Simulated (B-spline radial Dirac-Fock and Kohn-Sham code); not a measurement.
## Compton profile of Hs⁸⁹⁺

System: Hs⁸⁹⁺, [Ar] 3d1 (predicted ground configuration).

Model: the impulse approximation on Dirac-Fock densities. Program: a B-spline atomic structure program. pz is in atomic units of momentum; subshell profiles are per electron, for a selection of subshells; open shells are spread over both j values by their weights.

```
 pz   J total  J 1s1/2   J 3p3/2   J 3d3/2   J 3d5/2
  7    0.3451  0.00555    0.0268    0.0181    0.0189
 10    0.3036  0.00551    0.0233    0.0179    0.0186
 15    0.2237  0.00539    0.0143    0.0164    0.0168
 20    0.1578  0.00524   0.00650    0.0133    0.0133
 30   0.09004  0.00484   0.00164   0.00621   0.00576
 40   0.05840  0.00435   0.00149   0.00228   0.00194
 60   0.02532  0.00331  0.000725  0.000287  0.000207
100  0.007169  0.00171  8.02e-05  1.00e-05  5.26e-06
```

Question: What is the peak value J(0), and which subshell contributes most to it?

Answer: J(0) = 0.3868. The 3p3/2 subshell gives the largest part, 29 %.

Mean momentum ⟨p⟩ by subshell (a.u.): 1s1/2 159, 2s1/2 56.6, 2p1/2 72.1, 2p3/2 50.6, 3s1/2 28.5, 3p1/2 33.5, 3p3/2 27.3, 3d3/2 32.4, 3d5/2 30.9.

Values without a named source are computed, but for edge energies of neutral atoms, which are taken from tables.
